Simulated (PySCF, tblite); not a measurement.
Isomers of C6H11ClOSi, one GFN2-xTB conformer each. Single-point energies are computed at PBE0/pcSseg-1 (PySCF, gas phase, no added dispersion term), electronic only.

```csv
SMILES,GFN2-xTB relative energy (kJ/mol)
COC1=C[SiH2][C@H]1CCCl,219.8
CCCOC1=C([SiH2]Cl)C1,169.4
CC1=C[SiH2]O[C@H]1CCCl,0.0
CO[C@@H]1C=CCC[Si@@H]1Cl,77.2
CC(C)=C(C=O)C[SiH2]Cl,37.1
OC[C@@H]1C=C[C@@H](Cl)[C@@H]1[SiH3],148.3
CC[SiH2]CCC(Cl)=C=O,224.3
CC(C)/C([SiH3])=C/C(=O)Cl,123.8
```

Conformers: `[CH3:1][O:2][C:3]1=[CH:4][SiH2:5][C@H:6]1[CH2:7][CH2:8][Cl:9]` with C1–O2–C3–C4 0°, Si5–C6–C7–C8 172°, C6–C7–C8–Cl9 180°; `[CH3:1][CH2:2][CH2:3][O:4][C:5]1=[C:6]([SiH2:7][Cl:8])[CH2:9]1` with C1–C2–C3–O4 180°, C2–C3–O4–C5 -75°, C3–O4–C5–C6 -3°, C5–C6–Si7–Cl8 -122°; `[CH3:1][C:2]1=[CH:3][SiH2:4][O:5][C@H:6]1[CH2:7][CH2:8][Cl:9]` with O5–C6–C7–C8 -55°, C6–C7–C8–Cl9 179°; `[CH3:1][O:2][C@@H:3]1[CH:4]=[CH:5][CH2:6][CH2:7][Si@@H:8]1[Cl:9]` with C1–O2–C3–C4 -76°, O2–C3–C4–C5 -170°, C4–C5–C6–C7 58°, C5–C6–C7–Si8 -54°, C6–C7–Si8–Cl9 127°; `[CH3:1][C:2]([CH3:3])=[C:4]([CH:5]=[O:6])[CH2:7][SiH2:8][Cl:9]` with C2–C4–C5–O6 -179°, C2–C4–C7–Si8 176°, C4–C7–Si8–Cl9 -177°; `[OH:1][CH2:2][C@@H:3]1[CH:4]=[CH:5][C@@H:6]([Cl:7])[C@@H:8]1[SiH3:9]` with H–O1–C2–C3 -57°, O1–C2–C3–C4 63°, C2–C3–C4–C5 -105°, C4–C5–C6–Cl7 -131°, C5–C6–C8–Si9 150°, C2–C3–C8–C6 96°; `[CH3:1][CH2:2][SiH2:3][CH2:4][CH2:5][C:6]([Cl:7])=[C:8]=[O:9]` with C1–C2–Si3–C4 -61°, C2–Si3–C4–C5 -173°, Si3–C4–C5–C6 -178°, C4–C5–C6–Cl7 70°; `[CH3:1][CH:2]([CH3:3])/[C:4]([SiH3:5])=[CH:6]/[C:7](=[O:8])[Cl:9]` with C1–C2–C4–Si5 75°, C4–C6–C7–O8 0°.

**Question.** What does PBE0/pcSseg-1 give for the same structures?

**Answer.** 
```tsv
SMILES	PBE0/pcSseg-1 E (Eh)	PBE0/pcSseg-1 (kJ/mol)	GFN2-xTB (kJ/mol)	point group
CC(C)=C(C=O)C[SiH2]Cl	-1059.50874	0.0	37.1	near Cs
CC1=C[SiH2]O[C@H]1CCCl	-1059.49288	41.6	0.0	C1
CO[C@@H]1C=CCC[Si@@H]1Cl	-1059.48906	51.7	77.2	C1
CC(C)/C([SiH3])=C/C(=O)Cl	-1059.45615	138.1	123.8	C1
OC[C@@H]1C=C[C@@H](Cl)[C@@H]1[SiH3]	-1059.43963	181.5	148.3	C1
CC[SiH2]CCC(Cl)=C=O	-1059.43422	195.7	224.3	C1
CCCOC1=C([SiH2]Cl)C1	-1059.43248	200.2	169.4	C1
COC1=C[SiH2][C@H]1CCCl	-1059.42794	212.2	219.8	C1
```

GFN2-xTB puts CC1=C[SiH2]O[C@H]1CCCl lowest instead; measured from each level's own lowest isomer, the values differ by up to 41.6 kJ/mol (CC1=C[SiH2]O[C@H]1CCCl: 0.0 against 41.6). As drawn, the lowest has a C=O bond, which the highest lacks; the highest has a four-membered ring, which the lowest lacks. Neighbours about 10 kJ/mol apart or less (CC1=C[SiH2]O[C@H]1CCCl and CO[C@@H]1C=CCC[Si@@H]1Cl; CC[SiH2]CCC(Cl)=C=O and CCCOC1=C([SiH2]Cl)C1) can change places with a better method, another conformer or zero-point energy.

**Question.** Which frontier levels, dipoles and rotational constants go with these structures?

**Answer.** 
```json
{"SMILES": "CC(C)=C(C=O)C[SiH2]Cl", "HOMO (eV, PBE0/pcSseg-1)": "-7.72", "LUMO (eV)": "-2.28", "dipole (D)": "7.40", "A, B, C (MHz)": "2169, 598.9, 476.5"}
{"SMILES": "CC1=C[SiH2]O[C@H]1CCCl", "HOMO (eV, PBE0/pcSseg-1)": "-7.51", "LUMO (eV)": "-0.22", "dipole (D)": "2.96", "A, B, C (MHz)": "1970, 605.2, 494.9"}
{"SMILES": "CO[C@@H]1C=CCC[Si@@H]1Cl", "HOMO (eV, PBE0/pcSseg-1)": "-6.96", "LUMO (eV)": "0.18", "dipole (D)": "2.70", "A, B, C (MHz)": "1266, 1126, 701.3"}
{"SMILES": "CC(C)/C([SiH3])=C/C(=O)Cl", "HOMO (eV, PBE0/pcSseg-1)": "-8.35", "LUMO (eV)": "-2.33", "dipole (D)": "3.54", "A, B, C (MHz)": "1649, 711.6, 537.1"}
{"SMILES": "OC[C@@H]1C=C[C@@H](Cl)[C@@H]1[SiH3]", "HOMO (eV, PBE0/pcSseg-1)": "-7.69", "LUMO (eV)": "-0.44", "dipole (D)": "2.80", "A, B, C (MHz)": "1550, 978.6, 704.6"}
{"SMILES": "CC[SiH2]CCC(Cl)=C=O", "HOMO (eV, PBE0/pcSseg-1)": "-6.69", "LUMO (eV)": "-1.95", "dipole (D)": "2.05", "A, B, C (MHz)": "1948, 438.5, 396.8"}
{"SMILES": "CCCOC1=C([SiH2]Cl)C1", "HOMO (eV, PBE0/pcSseg-1)": "-6.72", "LUMO (eV)": "-0.39", "dipole (D)": "3.12", "A, B, C (MHz)": "1687, 565.5, 462.6"}
{"SMILES": "COC1=C[SiH2][C@H]1CCCl", "HOMO (eV, PBE0/pcSseg-1)": "-6.99", "LUMO (eV)": "0.15", "dipole (D)": "3.27", "A, B, C (MHz)": "1565, 651.3, 482.6"}
```

**Question.** What happens when harmonic zero-point energies from GFN2-xTB frequencies are added?

**Answer.** 
```tsv
SMILES	ZPE (kJ/mol)	electronic (kJ/mol)	with ZPE (kJ/mol)
CC(C)=C(C=O)C[SiH2]Cl	398.0	0.0	0.0
CC1=C[SiH2]O[C@H]1CCCl	403.4	41.6	47.0
CO[C@@H]1C=CCC[Si@@H]1Cl	409.5	51.7	63.2
CC(C)/C([SiH3])=C/C(=O)Cl	394.3	138.1	134.3
OC[C@@H]1C=C[C@@H](Cl)[C@@H]1[SiH3]	396.4	181.5	179.9
CC[SiH2]CCC(Cl)=C=O	397.0	195.7	194.6
CCCOC1=C([SiH2]Cl)C1	400.8	200.2	203.0
COC1=C[SiH2][C@H]1CCCl	400.4	212.2	214.6
```

The zero-point energies span 15.2 kJ/mol. The order is unchanged.

Wall time of the runs with 20 atoms in the input: PBE0/pcSseg-1 NMR shielding in PySCF (8 runs), 49 s to 2 min each. They ran on one thread of various Arm Neoverse and Intel Xeon processors. The hosts were shared, so the times are rough.
